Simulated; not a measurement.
Question: Species: Bk76+. Configuration: [Ar] 3d3. All-electron calculation, scalar-relativistic Kohn-Sham, r2SCAN, spin-polarised, spherical densities, finite nucleus; open shells are filled with parallel spins first (spin-orbit coupling, left out, can overturn this in heavy ions); meta-GGA in the generalised Kohn-Sham scheme; Fermi nuclear charge, rms radius 5.82 fm (estimated from 0.836 A^(1/3) + 0.57 fm). Program: a radial shooting solver on a logarithmic mesh with Libxc functionals. Some entries of the table are withheld. Estimate them.

| orbital | occ. | eigenvalue (hartree) | <r> (bohr) |
|---|---|---|---|
| 1s up | 1 | -5092.972 | 0.01260 |
| 1s down | 1 | -5092.970 | 0.01260 |
| 2s up | 1 | -1157.914 | 0.05255 |
| 2s down | 1 | -1156.894 | 0.05251 |
| 2p up | 3 | -986.2005 | 0.04962 |
| 2p down | 3 | -985.3081 | 0.04957 |
| 3s up | 1 | -444.8133 | (1) |
| 3s down | 1 | -443.5297 | (2) |
| 3p up | 3 | -396.0020 | (3) |
| 3p down | 3 | -394.7599 | (4) |
| 3d up | 3 | (5) | 0.1203 |
| 3d down | 0 | (6) | 0.1205 |

Answer: 
(1) 3s up <r> (bohr): 0.1306
(2) 3s down <r> (bohr): 0.1308
(3) 3p up <r> (bohr): 0.1338
(4) 3p down <r> (bohr): 0.1340
(5) 3d up eigenvalue (hartree): -362.4198
(6) 3d down eigenvalue (hartree): -360.7986

Timing: the run behind this took 0.14 s on one thread (processor not recorded).
